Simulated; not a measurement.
Reaction (substitution at a C–C bond): `C[CH2][AlH2]` + `C[NH][AlH][NH2]` → `C[N](C)[AlH][NH2]` + `[CH3][AlH2]`

Program: an electronic-structure code. Geometries: PBE0-D4/def2-TZVP. ΔE: electronic, gas phase. CCSD(T)/CBS adds triple-zeta CCSD(T) − MP2 to the extrapolated MP2 energy (def2 sets, frozen cores). This one scheme is used for every species. Functionals use def2-TZVPP. Each species was taken in one conformer, which may not be the lowest.

| level | ΔE (eV) |
| --- | --- |
| PBE0 | 0.12 |
| RPA@PBE/def2-TZVPP | 0.09 |

(1) What does CCSD(T)/CBS give? (Best estimate.)

Largest T1 diagnostic among the species: 0.011.

## Answers

(1) The calculation gave: +0.11 eV. The listed levels differ from it by 0.01, -0.02 eV.

In def2-TZVPP, CCSD(T) changes the Hartree–Fock value by −0.05 eV (the triples alone add −0.02 eV) and MP2 changes it by −0.05 eV. The D4 term adds −0.03 eV with B3LYP and −0.02 eV with PBE0; it sums over pairs of atoms, weighted by their polarisabilities, and B3LYP, whose exchange is more repulsive, gets the larger term.

B3LYP here is the variant with VWN-RPA as its local correlation; programs differ in this.

CCSD(T)/CBS has its own doubt, a few kJ/mol and more with outer-core shells, so smaller differences from it don't rank the levels.

Wall-clock times of runs on species here (7 to 14 atoms): PBE0-D4/def2-TZVPP single point (4 runs), 1.2 to 3.9 s each; PBE0-D4/def2-TZVP vibrational analysis (4 runs), 36 s to 3.1 min each. They ran on 2 to 4 threads of Arm Neoverse V1 or Intel Xeon Platinum 8581C (where recorded). Some hosts were shared, and the program was a development build.
